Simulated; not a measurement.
Results of a calculation; reference values are marked as such.
Hs III, 106 electrons, occupied as [Rn] 5f14 6d4.75 7s1 6f0.25 (fractional occupations, a model configuration). Code: a radial shooting solver on a logarithmic mesh with Libxc functionals. Model: scalar-relativistic Kohn-Sham, SCAN, spin-polarised, spherical densities, finite nucleus; open shells are filled with parallel spins first (spin-orbit coupling, left out, can overturn this in heavy ions); meta-GGA in the generalised Kohn-Sham scheme; Fermi nuclear charge, rms radius 5.97 fm (estimated from 0.836 A^(1/3) + 0.57 fm).

Unscreened Slater integrals over Kohn-Sham orbitals (cm^-1). They are taken over the spin-up orbitals.

\begin{tabular}{lr}
integral & value \\ \hline
F0(6f,6f) & 35859 \\
F2(6f,6f) & 18197 \\
F4(6f,6f) & 11704 \\
F6(6f,6f) & 8509.6 \\
F0(6f,6d) & 46675 \\
F2(6f,6d) & 11675 \\
F4(6f,6d) & 5523.5 \\
G1(6f,6d) & 7750.1 \\
G3(6f,6d) & 4708.1 \\
G5(6f,6d) & 3314.0 \\
F0(6f,7s) & 45669 \\
G3(6f,7s) & 8709.5 \\
F0(6f,5f) & 47764 \\
F2(6f,5f) & 3346.2 \\
F4(6f,5f) & 901.96 \\
F6(6f,5f) & 483.84 \\
G0(6f,5f) & 489.63 \\
G2(6f,5f) & 544.36 \\
G4(6f,5f) & 427.52 \\
G6(6f,5f) & 337.20 \\
F0(6d,6d) & 106460 \\
F2(6d,6d) & 57104 \\
F4(6d,6d) & 38258 \\
F0(6d,7s) & 89424 \\
G2(6d,7s) & 32428 \\
F0(6d,5f) & 132750 \\
F2(6d,5f) & 39406 \\
F4(6d,5f) & 19654 \\
G1(6d,5f) & 14879 \\
G3(6d,5f) & 12807 \\
G5(6d,5f) & 10162 \\
F0(7s,7s) & 80529 \\
F0(7s,5f) & 102000 \\
G3(7s,5f) & 5017.1 \\
F0(5f,5f) & 247300 \\
F2(5f,5f) & 125120 \\
F4(5f,5f) & 82956 \\
F6(5f,5f) & 61452 \\
\end{tabular}

Derived for the open shells (J is the average intra-shell exchange parameter used in DFT+U). 6d: Racah B = F2/49 - 5 F4/441 = 731.6 cm^-1, C = 35 F4/441 = 3036 cm^-1, C/B = 4.15, F4/F2 = 0.670, J = (F2 + F4)/14 = 6812 cm^-1. 6f: F4/F2 = 0.643, F6/F2 = 0.468, J = (286 F2 + 195 F4 + 250 F6)/6435 = 1494 cm^-1.

Cost: the run behind this needed 0.33 s of wall time on one thread (processor not recorded).
